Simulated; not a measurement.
`O=C([SiH3])[SeH]` + `C=C=C(N)F` → `C=C=C(F)N[SiH3]` + `O=C[SeH]`  (ligand exchange at the Si–C bond)

Program: an electronic-structure code. Geometries: PBE0-D4/def2-TZVP. ΔE: electronic, gas phase. CCSD(T)/CBS is the MP2 limit (def2-TZVPP, def2-QZVPP) plus CCSD(T) − MP2 in def2-TZVPP, frozen cores. Functionals use def2-TZVPP. For Se outer-core shells are correlated without core-valence functions, which leaves a few kJ/mol of doubt a bond. Scalar relativity is left out up to krypton. Each species was taken in one conformer, which may not be the lowest.

`O=C([SiH3])[SeH]`:

```xyz
8

O     0.917    0.960    1.665
C     0.453    0.133    0.937
Si   -0.262    0.614   -0.786
Se    0.406   -1.739    1.505
H    -0.715   -0.592   -1.521
H    -1.398    1.533   -0.539
H     0.820    1.306   -1.526
H    -0.221   -2.214    0.267
```

`C=C=C(N)F`:

```xyz
9

C    -0.267   -1.103   -1.499
C     0.046   -0.200   -0.617
C     0.407    0.649    0.307
N     0.125    0.620    1.661
F     1.201    1.690    0.004
H    -1.118   -0.984   -2.166
H     0.314   -2.017   -1.615
H    -0.239    1.498    2.008
H    -0.470   -0.153    1.916
```

`C=C=C(F)N[SiH3]`:

Cartesian coordinates in Å:
```
C 0.775 1.761 1.327
C 0.796 0.509 0.976
C 0.808 -0.731 0.561
F 1.798 -1.565 0.935
N -0.088 -1.325 -0.296
Si -1.115 -0.421 -1.365
H 0.354 2.081 2.278
H 1.181 2.542 0.688
H -0.303 -2.285 -0.067
H -2.135 0.395 -0.655
H -0.268 0.478 -2.185
H -1.802 -1.439 -2.198
```

`O=C[SeH]`:

Cartesian coordinates in Å:
```
O -1.529 0.876 0.238
C -0.475 0.329 0.287
Se 0.340 -0.517 -1.241
H 0.138 0.251 1.202
H 1.526 -0.940 -0.485
```

CCSD(T)/CBS gives -57.3 kJ/mol.

Question: Another level gave -62.1 kJ/mol. Which?
A. HF/def2-TZVPP
B. CCSD/def2-TZVPP
C. PBE0-D4/def2-TZVPP
D. B2PLYP/def2-TZVPP

Answer: B. CCSD/def2-TZVPP -62.1, HF/def2-TZVPP -70.6, B2PLYP -57.9, PBE0-D4 -53.3 kJ/mol.

Largest T1 diagnostic among the species: 0.015.

From PBE to PBE0 (25 % exact exchange), in def2-TZVPP and without D4, ΔE moves by −7.3 kJ/mol. In def2-TZVPP, CCSD(T) changes the Hartree–Fock value by +11.5 kJ/mol (the triples alone add +2.9 kJ/mol) and MP2 changes it by +7.6 kJ/mol.

CCSD(T)/CBS has its own doubt, a few kJ/mol and more with outer-core shells, so smaller differences from it don't rank the levels.

Wall times of runs on species here (5 to 12 atoms): PBE0-D4/def2-TZVPP single point (4 runs), 2.5 to 4 s each on 2 to 4 threads; MP2/def2-QZVPP single point (4 runs), 16 to 43 s each on 2 to 4 threads; PBE0-D4/def2-TZVP relaxation (4 runs), 20 to 66 s each on 2 to 4 threads; PBE0-D4/def2-TZVP vibrational analysis (2 runs), 69 s to 2.5 min each on 2 threads; CCSD(T)/def2-TZVPP single point (4 runs), 36 s to 5.9 min each on 2 to 4 threads. They ran on Arm Neoverse N1 or Arm Neoverse V1. The hosts were shared, so the times are rough. The program was a development build.
